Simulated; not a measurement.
The helium ion He+, configuration 1s1 (the NIST ground configuration). All-electron calculation, scalar-relativistic Kohn-Sham, PBE, spin-polarised, spherical densities, finite nucleus; open shells are filled with parallel spins first; Gaussian nuclear charge, rms radius 1.6755 fm. Program: a radial shooting solver on a logarithmic mesh with Libxc functionals.

X-ray form factor f0, the Fourier transform of the density (f0(0) = 1):

| sin(theta)/lambda (1/angstrom) | f0 (electrons) |
|---|---|
| 0.05 | 0.986 |
| 0.1 | 0.945 |
| 0.15 | 0.883 |
| 0.2 | 0.806 |
| 0.25 | 0.721 |
| 0.3 | 0.635 |
| 0.4 | 0.475 |
| 0.5 | 0.346 |
| 0.6 | 0.250 |
| 0.8 | 0.131 |
| 1 | 0.072 |
| 1.25 | 0.036 |
| 1.5 | 0.020 |
| 2 | 0.007 |

The calculation behind this needed 0.02 s of wall time on one thread (processor not recorded).
